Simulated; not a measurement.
Program: an electronic-structure code. Geometries: PBE0-D4/def2-TZVP. ΔE: electronic, gas phase. CCSD(T)/CBS is the MP2 limit (def2-TZVPP, def2-QZVPP) plus CCSD(T) − MP2 in def2-TZVPP, frozen cores. Functionals use def2-TZVPP. B3LYP here is the variant with VWN-RPA as its local correlation; programs differ in this. For Ga, Se outer-core shells are correlated without core-valence functions, which leaves a few kJ/mol of doubt a bond. Scalar relativity is left out up to krypton. Each species was taken in one conformer, which may not be the lowest.

Reaction (formal exchange of groups at the Se–C bond): `[SeH]C1BO1` + `[Cl][GaH][Cl]` → `[Cl][Ga]([Cl])[SeH]` + `B1CO1`

Problem. Is it downhill or uphill in electronic energy at CCSD(T)/CBS, and by how much? (An estimate is asked.)

Solution. Computed: Downhill: ΔE = -1.45 eV.

Problem. What do these levels give: LDA (SPW92), BLYP-D4, B97M-V, B3LYP-D4, BHLYP-D4, CAM-B3LYP-D4, revPBE, r2SCAN0, LC-ωPBE, HF/def2-TZVPP, CCSD/def2-TZVPP, MP2/def2-QZVPP? (Estimate.)

Solution. Computed: LDA (SPW92) -1.31, BLYP-D4 -1.36, B97M-V -1.35, B3LYP-D4 -1.43, BHLYP-D4 -1.53, CAM-B3LYP-D4 -1.42, revPBE -1.36, r2SCAN0 -1.48, LC-ωPBE -1.41, HF/def2-TZVPP -1.57, CCSD/def2-TZVPP -1.46, MP2/def2-QZVPP -1.46 eV.

Problem. What do rigid-rotor, harmonic-oscillator terms from PBE0-D4/def2-TZVP frequencies (298.15 K, 1 bar) make of the CCSD(T)/CBS value? (Estimate.)

Solution. The calculation gave: ΔZPE = +0.09 eV, ΔH = -1.35 eV, ΔS = 8 J/(mol·K), ΔG = -1.37 eV.

Largest T1 diagnostic among the species: 0.016.

From PBE to PBE0 (25 % exact exchange), in def2-TZVPP and without D4, ΔE moves by −0.08 eV. Leaving LDA and LC-ωPBE aside and taking each functional with its dispersion term where it has one, the values, not all of them listed here, spread over 0.20 eV, from BHLYP-D4 to revPBE-D4. LDA lies +0.04 eV from PBE without D4. At CCSD(T), def2-SVP lies −0.06 eV from the extrapolated value and def2-TZVPP +0.02 eV.

Wall times of runs on species here (4 to 7 atoms): revPBE-D4/def2-TZVPP single point (4 runs), 0.95 to 2.5 s each; PBE-D4/def2-TZVPP single point (4 runs), 1.2 to 3 s each; PBE0-D4/def2-TZVPP single point (4 runs), 1.1 to 3.7 s each; B3LYP-D4/def2-TZVPP single point (4 runs), 1.5 to 4.9 s each; MP2/def2-QZVPP single point (4 runs), 5.5 to 22 s each; PBE0-D4/def2-TZVP vibrational analysis (4 runs), 29 s to 1.8 min each. They ran on 2 to 4 threads of Arm Neoverse V1 or Arm Neoverse V2 (where recorded). Some hosts were shared, and the program was a development build.
